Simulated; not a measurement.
# Molecular dynamics of CH$_{7}$NO$_{2}$Si

input.yaml

```yaml
crystal:
  periodic: [false, false, false]
  atoms:
    - { symbol: Si, position_ang: [-0.037452, -0.016889, 0.019888] }
    - { symbol: "N", position_ang: [0.002572, -0.369677, 1.749715] }
    - { symbol: H, position_ang: [-0.835703, 0.004874, 2.247927] }
    - { symbol: H, position_ang: [0.808526, 0.101201, 2.217039] }
    - { symbol: C, position_ang: [1.733287, 0.000789, -0.57097] }
    - { symbol: H, position_ang: [2.297169, -0.841154, -0.160937] }
    - { symbol: H, position_ang: [1.78873, -0.058173, -1.66073] }
    - { symbol: H, position_ang: [2.237648, 0.921633, -0.265227] }
    - { symbol: O, position_ang: [-0.724463, 1.46469, -0.449863] }
    - { symbol: H, position_ang: [-1.720042, 1.268936, -0.476815] }
    - { symbol: O, position_ang: [-1.049964, -1.198933, -0.664179] }
    - { symbol: H, position_ang: [-0.976108, -1.973696, -0.014449] }
basis:
  gaussian: { orbitals: STO-3G }
hamiltonian:
  xc: r2scanh
  dispersion: d4
md:
  timestep: 0.5
  n_steps: 166
  ensemble: nvt_langevin
  temperature: 400.0
  initial_velocities: maxwell_boltzmann
  seed: 72334
  friction: 0.01
  temperature_schedule:
    - { n_steps: 41, end_temperature: 400.0 }
    - { n_steps: 125, end_temperature: 10.0 }
```

Run as:

```bash
$ dft run input.yaml --threads 1 --pin off --max-ram 2048MiB --backend cpu --events-out ev --progress --plain --runs-dir out
```

It starts from a relaxed structure.

Output, in part (one step line in 2, the closing report, with atoms numbered from 0):

```
md step     0: t =     0.00 fs  T =   366.7 K (target 400.0 K)  F+E_penalty+E_count = -14429.78986890 eV  E_kin = 0.568744 eV  (21 SCF iters)
md step     2: t =     1.00 fs  T =   344.4 K (target 400.0 K)  F+E_penalty+E_count = -14429.74463453 eV  E_kin = 0.534277 eV  (25 SCF iters)
md step     4: t =     2.00 fs  T =   286.8 K (target 400.0 K)  F+E_penalty+E_count = -14429.66363477 eV  E_kin = 0.444877 eV  (25 SCF iters)
md step     6: t =     3.00 fs  T =   248.4 K (target 400.0 K)  F+E_penalty+E_count = -14429.61944083 eV  E_kin = 0.385359 eV  (24 SCF iters)
md step     8: t =     4.00 fs  T =   234.7 K (target 400.0 K)  F+E_penalty+E_count = -14429.60171781 eV  E_kin = 0.364012 eV  (25 SCF iters)
md step    10: t =     5.00 fs  T =   232.8 K (target 400.0 K)  F+E_penalty+E_count = -14429.57572967 eV  E_kin = 0.361058 eV  (26 SCF iters)
md step    12: t =     6.00 fs  T =   208.2 K (target 400.0 K)  F+E_penalty+E_count = -14429.50685266 eV  E_kin = 0.322890 eV  (26 SCF iters)
md step    14: t =     7.00 fs  T =   194.3 K (target 400.0 K)  F+E_penalty+E_count = -14429.46405734 eV  E_kin = 0.301357 eV  (25 SCF iters)
md step    16: t =     8.00 fs  T =   216.9 K (target 400.0 K)  F+E_penalty+E_count = -14429.50558968 eV  E_kin = 0.336427 eV  (22 SCF iters)
md step    18: t =     9.00 fs  T =   262.0 K (target 400.0 K)  F+E_penalty+E_count = -14429.56756174 eV  E_kin = 0.406464 eV  (26 SCF iters)
md step    20: t =    10.00 fs  T =   260.6 K (target 400.0 K)  F+E_penalty+E_count = -14429.57951715 eV  E_kin = 0.404199 eV  (24 SCF iters)
md step    22: t =    11.00 fs  T =   244.8 K (target 400.0 K)  F+E_penalty+E_count = -14429.54309065 eV  E_kin = 0.379690 eV  (25 SCF iters)
md step    24: t =    12.00 fs  T =   227.2 K (target 400.0 K)  F+E_penalty+E_count = -14429.51521604 eV  E_kin = 0.352421 eV  (24 SCF iters)
md step    26: t =    13.00 fs  T =   246.8 K (target 400.0 K)  F+E_penalty+E_count = -14429.51648289 eV  E_kin = 0.382885 eV  (25 SCF iters)
md step    28: t =    14.00 fs  T =   246.3 K (target 400.0 K)  F+E_penalty+E_count = -14429.49400585 eV  E_kin = 0.382057 eV  (26 SCF iters)
md step    30: t =    15.00 fs  T =   241.3 K (target 400.0 K)  F+E_penalty+E_count = -14429.43481880 eV  E_kin = 0.374225 eV  (26 SCF iters)
md step    32: t =    16.00 fs  T =   222.9 K (target 400.0 K)  F+E_penalty+E_count = -14429.40322411 eV  E_kin = 0.345751 eV  (26 SCF iters)
md step    34: t =    17.00 fs  T =   207.4 K (target 400.0 K)  F+E_penalty+E_count = -14429.41018105 eV  E_kin = 0.321714 eV  (21 SCF iters)
md step    36: t =    18.00 fs  T =   215.4 K (target 400.0 K)  F+E_penalty+E_count = -14429.41347499 eV  E_kin = 0.334136 eV  (26 SCF iters)
md step    38: t =    19.00 fs  T =   202.0 K (target 400.0 K)  F+E_penalty+E_count = -14429.39824694 eV  E_kin = 0.313358 eV  (26 SCF iters)
md step    40: t =    20.00 fs  T =   195.2 K (target 400.0 K)  F+E_penalty+E_count = -14429.38427623 eV  E_kin = 0.302730 eV  (26 SCF iters)
md step    42: t =    21.00 fs  T =   189.0 K (target 398.4 K)  F+E_penalty+E_count = -14429.39525336 eV  E_kin = 0.293190 eV  (26 SCF iters)
md step    44: t =    22.00 fs  T =   234.3 K (target 392.2 K)  F+E_penalty+E_count = -14429.41632005 eV  E_kin = 0.363471 eV  (26 SCF iters)
md step    46: t =    23.00 fs  T =   225.5 K (target 386.0 K)  F+E_penalty+E_count = -14429.40809065 eV  E_kin = 0.349712 eV  (26 SCF iters)
md step    48: t =    24.00 fs  T =   224.2 K (target 379.7 K)  F+E_penalty+E_count = -14429.37766100 eV  E_kin = 0.347733 eV  (25 SCF iters)
md step    50: t =    25.00 fs  T =   249.4 K (target 373.5 K)  F+E_penalty+E_count = -14429.40764599 eV  E_kin = 0.386874 eV  (26 SCF iters)
md step    52: t =    26.00 fs  T =   282.6 K (target 367.2 K)  F+E_penalty+E_count = -14429.46586871 eV  E_kin = 0.438333 eV  (25 SCF iters)
md step    54: t =    27.00 fs  T =   288.4 K (target 361.0 K)  F+E_penalty+E_count = -14429.47088249 eV  E_kin = 0.447410 eV  (25 SCF iters)
md step    56: t =    28.00 fs  T =   273.4 K (target 354.8 K)  F+E_penalty+E_count = -14429.46995801 eV  E_kin = 0.424133 eV  (26 SCF iters)
md step    58: t =    29.00 fs  T =   277.9 K (target 348.5 K)  F+E_penalty+E_count = -14429.49431781 eV  E_kin = 0.431051 eV  (26 SCF iters)
md step    60: t =    30.00 fs  T =   284.8 K (target 342.3 K)  F+E_penalty+E_count = -14429.50030430 eV  E_kin = 0.441687 eV  (25 SCF iters)
md step    62: t =    31.00 fs  T =   248.2 K (target 336.0 K)  F+E_penalty+E_count = -14429.46070406 eV  E_kin = 0.385040 eV  (26 SCF iters)
md step    64: t =    32.00 fs  T =   233.0 K (target 329.8 K)  F+E_penalty+E_count = -14429.41114158 eV  E_kin = 0.361452 eV  (26 SCF iters)
md step    66: t =    33.00 fs  T =   227.0 K (target 323.6 K)  F+E_penalty+E_count = -14429.41187519 eV  E_kin = 0.352093 eV  (26 SCF iters)
md step    68: t =    34.00 fs  T =   262.7 K (target 317.3 K)  F+E_penalty+E_count = -14429.45653522 eV  E_kin = 0.407552 eV  (26 SCF iters)
md step    70: t =    35.00 fs  T =   269.2 K (target 311.1 K)  F+E_penalty+E_count = -14429.47154299 eV  E_kin = 0.417565 eV  (26 SCF iters)
md step    72: t =    36.00 fs  T =   267.1 K (target 304.8 K)  F+E_penalty+E_count = -14429.45802761 eV  E_kin = 0.414296 eV  (26 SCF iters)
md step    74: t =    37.00 fs  T =   259.2 K (target 298.6 K)  F+E_penalty+E_count = -14429.46729099 eV  E_kin = 0.402111 eV  (26 SCF iters)
md step    76: t =    38.00 fs  T =   289.9 K (target 292.4 K)  F+E_penalty+E_count = -14429.50772958 eV  E_kin = 0.449690 eV  (26 SCF iters)
md step    78: t =    39.00 fs  T =   315.1 K (target 286.1 K)  F+E_penalty+E_count = -14429.52790226 eV  E_kin = 0.488828 eV  (26 SCF iters)
md step    80: t =    40.00 fs  T =   289.6 K (target 279.9 K)  F+E_penalty+E_count = -14429.48526843 eV  E_kin = 0.449186 eV  (26 SCF iters)
md step    82: t =    41.00 fs  T =   249.3 K (target 273.6 K)  F+E_penalty+E_count = -14429.42040840 eV  E_kin = 0.386692 eV  (25 SCF iters)
md step    84: t =    42.00 fs  T =   250.9 K (target 267.4 K)  F+E_penalty+E_count = -14429.41873340 eV  E_kin = 0.389209 eV  (25 SCF iters)
md step    86: t =    43.00 fs  T =   272.1 K (target 261.2 K)  F+E_penalty+E_count = -14429.44969168 eV  E_kin = 0.422113 eV  (26 SCF iters)
md step    88: t =    44.00 fs  T =   251.8 K (target 254.9 K)  F+E_penalty+E_count = -14429.43230352 eV  E_kin = 0.390550 eV  (26 SCF iters)
md step    90: t =    45.00 fs  T =   228.0 K (target 248.7 K)  F+E_penalty+E_count = -14429.39887833 eV  E_kin = 0.353618 eV  (26 SCF iters)
md step    92: t =    46.00 fs  T =   228.1 K (target 242.4 K)  F+E_penalty+E_count = -14429.41341861 eV  E_kin = 0.353809 eV  (26 SCF iters)
md step    94: t =    47.00 fs  T =   272.6 K (target 236.2 K)  F+E_penalty+E_count = -14429.47375102 eV  E_kin = 0.422781 eV  (26 SCF iters)
md step    96: t =    48.00 fs  T =   284.1 K (target 230.0 K)  F+E_penalty+E_count = -14429.50981429 eV  E_kin = 0.440599 eV  (26 SCF iters)
md step    98: t =    49.00 fs  T =   269.1 K (target 223.7 K)  F+E_penalty+E_count = -14429.51061911 eV  E_kin = 0.417428 eV  (26 SCF iters)
md step   100: t =    50.00 fs  T =   294.6 K (target 217.5 K)  F+E_penalty+E_count = -14429.52330524 eV  E_kin = 0.457018 eV  (25 SCF iters)
md step   102: t =    51.00 fs  T =   312.0 K (target 211.2 K)  F+E_penalty+E_count = -14429.55184464 eV  E_kin = 0.483966 eV  (25 SCF iters)
md step   104: t =    52.00 fs  T =   317.4 K (target 205.0 K)  F+E_penalty+E_count = -14429.55732803 eV  E_kin = 0.492390 eV  (26 SCF iters)
md step   106: t =    53.00 fs  T =   296.2 K (target 198.8 K)  F+E_penalty+E_count = -14429.53448174 eV  E_kin = 0.459487 eV  (26 SCF iters)
md step   108: t =    54.00 fs  T =   247.1 K (target 192.5 K)  F+E_penalty+E_count = -14429.49655240 eV  E_kin = 0.383318 eV  (25 SCF iters)
md step   110: t =    55.00 fs  T =   239.9 K (target 186.3 K)  F+E_penalty+E_count = -14429.47926875 eV  E_kin = 0.372104 eV  (26 SCF iters)
md step   112: t =    56.00 fs  T =   236.5 K (target 180.0 K)  F+E_penalty+E_count = -14429.46949676 eV  E_kin = 0.366817 eV  (26 SCF iters)
md step   114: t =    57.00 fs  T =   225.1 K (target 173.8 K)  F+E_penalty+E_count = -14429.44412468 eV  E_kin = 0.349081 eV  (26 SCF iters)
md step   116: t =    58.00 fs  T =   216.9 K (target 167.6 K)  F+E_penalty+E_count = -14429.43164287 eV  E_kin = 0.336385 eV  (26 SCF iters)
md step   118: t =    59.00 fs  T =   240.0 K (target 161.3 K)  F+E_penalty+E_count = -14429.45126046 eV  E_kin = 0.372258 eV  (26 SCF iters)
md step   120: t =    60.00 fs  T =   254.8 K (target 155.1 K)  F+E_penalty+E_count = -14429.49177362 eV  E_kin = 0.395265 eV  (26 SCF iters)
md step   122: t =    61.00 fs  T =   269.6 K (target 148.8 K)  F+E_penalty+E_count = -14429.51732324 eV  E_kin = 0.418187 eV  (26 SCF iters)
md step   124: t =    62.00 fs  T =   274.9 K (target 142.6 K)  F+E_penalty+E_count = -14429.52553214 eV  E_kin = 0.426392 eV  (26 SCF iters)
md step   126: t =    63.00 fs  T =   273.6 K (target 136.4 K)  F+E_penalty+E_count = -14429.54008922 eV  E_kin = 0.424432 eV  (26 SCF iters)
md step   128: t =    64.00 fs  T =   285.4 K (target 130.1 K)  F+E_penalty+E_count = -14429.57755413 eV  E_kin = 0.442764 eV  (25 SCF iters)
md step   130: t =    65.00 fs  T =   301.4 K (target 123.9 K)  F+E_penalty+E_count = -14429.60949206 eV  E_kin = 0.467531 eV  (24 SCF iters)
md step   132: t =    66.00 fs  T =   292.1 K (target 117.6 K)  F+E_penalty+E_count = -14429.59917369 eV  E_kin = 0.453157 eV  (24 SCF iters)
md step   134: t =    67.00 fs  T =   274.3 K (target 111.4 K)  F+E_penalty+E_count = -14429.57477331 eV  E_kin = 0.425454 eV  (24 SCF iters)
md step   136: t =    68.00 fs  T =   268.2 K (target 105.2 K)  F+E_penalty+E_count = -14429.57688215 eV  E_kin = 0.416011 eV  (24 SCF iters)
md step   138: t =    69.00 fs  T =   280.1 K (target 98.9 K)  F+E_penalty+E_count = -14429.58972704 eV  E_kin = 0.434532 eV  (25 SCF iters)
md step   140: t =    70.00 fs  T =   259.7 K (target 92.7 K)  F+E_penalty+E_count = -14429.56969753 eV  E_kin = 0.402772 eV  (25 SCF iters)
md step   142: t =    71.00 fs  T =   231.0 K (target 86.4 K)  F+E_penalty+E_count = -14429.50761065 eV  E_kin = 0.358288 eV  (23 SCF iters)
md step   144: t =    72.00 fs  T =   198.7 K (target 80.2 K)  F+E_penalty+E_count = -14429.45939169 eV  E_kin = 0.308156 eV  (24 SCF iters)
md step   146: t =    73.00 fs  T =   202.8 K (target 74.0 K)  F+E_penalty+E_count = -14429.47043916 eV  E_kin = 0.314584 eV  (25 SCF iters)
md step   148: t =    74.00 fs  T =   215.1 K (target 67.7 K)  F+E_penalty+E_count = -14429.49531890 eV  E_kin = 0.333687 eV  (25 SCF iters)
md step   150: t =    75.00 fs  T =   191.5 K (target 61.5 K)  F+E_penalty+E_count = -14429.48186399 eV  E_kin = 0.297058 eV  (24 SCF iters)
md step   152: t =    76.00 fs  T =   183.0 K (target 55.2 K)  F+E_penalty+E_count = -14429.46283475 eV  E_kin = 0.283860 eV  (24 SCF iters)
md step   154: t =    77.00 fs  T =   195.8 K (target 49.0 K)  F+E_penalty+E_count = -14429.48939867 eV  E_kin = 0.303684 eV  (24 SCF iters)
md step   156: t =    78.00 fs  T =   221.0 K (target 42.8 K)  F+E_penalty+E_count = -14429.54207158 eV  E_kin = 0.342852 eV  (24 SCF iters)
md step   158: t =    79.00 fs  T =   217.3 K (target 36.5 K)  F+E_penalty+E_count = -14429.55457145 eV  E_kin = 0.337109 eV  (25 SCF iters)
md step   160: t =    80.00 fs  T =   192.2 K (target 30.3 K)  F+E_penalty+E_count = -14429.51888991 eV  E_kin = 0.298083 eV  (26 SCF iters)
md step   162: t =    81.00 fs  T =   175.5 K (target 24.0 K)  F+E_penalty+E_count = -14429.49159285 eV  E_kin = 0.272255 eV  (26 SCF iters)
md step   164: t =    82.00 fs  T =   187.8 K (target 17.8 K)  F+E_penalty+E_count = -14429.50696436 eV  E_kin = 0.291313 eV  (25 SCF iters)
md step   166: t =    83.00 fs  T =   194.0 K (target 11.6 K)  F+E_penalty+E_count = -14429.52233878 eV  E_kin = 0.300840 eV  (22 SCF iters)
Total energy: -14429.52234491 eV, -530.2751654940 hartree
Atom 0 at    -0.008710     0.031306     0.060869 Å, force    -0.157502     0.532512     0.141280 eV/Å
Atom 1 at     0.157559     0.032655     1.779662 Å, force    -0.165008    -0.313330    -0.525178 eV/Å
Atom 2 at    -0.700123     0.073433     2.355591 Å, force     0.548901     0.234322     0.241637 eV/Å
Atom 3 at     1.031340     0.304800     2.268689 Å, force    -0.661490    -0.070902    -0.073557 eV/Å
Atom 4 at     1.690530    -0.301408    -0.629249 Å, force    -0.157355    -0.702631    -0.487833 eV/Å
Atom 5 at     2.240933    -1.167618    -0.251911 Å, force    -0.418824    -0.056772     0.422720 eV/Å
Atom 6 at     1.646896    -0.458132    -1.716516 Å, force     0.090125     0.516034     0.200060 eV/Å
Atom 7 at     2.288551     0.561913    -0.385136 Å, force     0.533609     0.565729    -0.323651 eV/Å
Atom 8 at    -0.600622     1.455056    -0.656433 Å, force     0.623379     0.372733     0.081449 eV/Å
Atom 9 at    -1.597213     1.312737    -0.596730 Å, force    -0.307596     0.016855    -0.031583 eV/Å
Atom 10 at    -1.324019    -0.954890    -0.378864 Å, force     0.734781    -0.839415     0.563476 eV/Å
Atom 11 at    -0.974857    -1.844079    -0.018251 Å, force    -0.663020    -0.255136    -0.208820 eV/Å
Dipole moment:     0.098356    -0.207086     0.316379 e Å
```

All steps were run. The schedule's set-point averaged 139 K over the second half and the system 246 K, so it lags behind the ramp. A run of 0.083 ps of so small a system gives no equilibrium averages. Limits of this set-up: minimal basis.

The same pairs are bonded in the first frame and the last. Pairs count as bonded within 1.25 times the sum of covalent radii (0.12 Å more for H–H).

Last frame:

```xyz
12
Properties=species:S:1:pos:R:3
Si -0.009 0.031 0.061
N 0.158 0.033 1.780
H -0.700 0.073 2.356
H 1.031 0.305 2.269
C 1.690 -0.301 -0.629
H 2.241 -1.168 -0.252
H 1.647 -0.458 -1.716
H 2.289 0.562 -0.385
O -0.601 1.455 -0.656
H -1.597 1.313 -0.597
O -1.324 -0.955 -0.379
H -0.975 -1.844 -0.018
```

Run time: 5.4 min on 1 thread of Intel(R) Xeon(R) 6975P-C (Granite Rapids), on a shared host, peak memory 0.14 GiB.
